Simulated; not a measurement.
Isolated molecules relaxed with PBE0-D4/def2-TZVP; ΔE leaves out vibrations. CCSD(T)/CBS adds triple-zeta CCSD(T) − MP2 to the extrapolated MP2 energy (def2 sets, frozen cores). This one scheme is used for every species. Functionals use def2-TZVPP. Each species was taken in one conformer, which may not be the lowest.

Reaction (hydrogenolysis of the Si–C bond): `C[SiH2]C(O)O` + H₂ → `C[SiH3]` + `OCO`

| level | ΔE (kJ/mol) |
| --- | --- |
| B2PLYP | -53.7 |
| PBE | -47.4 |
| r2SCAN | -45.0 |
| SCS-MP2/def2-QZVPP | -50.2 |

Q: What does CCSD(T)/CBS give? (Estimate.)

A: the program gave: -46.0 kJ/mol. The listed levels differ from it by -7.7, -1.4, 1.0, -4.2 kJ/mol.

Largest T1 diagnostic among the species: 0.011.

In def2-TZVPP, CCSD(T) changes the Hartree–Fock value by +30.5 kJ/mol (the triples alone add +5.9 kJ/mol) and MP2 changes it by +34.4 kJ/mol. The D4 term adds +12.1 kJ/mol with B3LYP and +6.8 kJ/mol with PBE0; it sums over pairs of atoms, weighted by their polarisabilities, and B3LYP, whose exchange is more repulsive, gets the larger term. From PBE to PBE0 (25 % exact exchange), in def2-TZVPP and without D4, ΔE moves by −6.6 kJ/mol.

B3LYP here is the variant with VWN-RPA as its local correlation; programs differ in this.

CCSD(T)/CBS has its own doubt, a few kJ/mol and more with outer-core shells, so smaller differences from it don't rank the levels.

Wall-clock times of runs on species here (2 to 13 atoms): PBE0-D4/def2-TZVPP single point (4 runs), 0.05 to 2.5 s each on 2 to 4 threads; MP2/def2-QZVPP single point, 21 s on 4 threads. They ran on various AMD EPYC, Arm Neoverse and Intel Xeon processors (where recorded). Some hosts were shared, and the program was a development build.
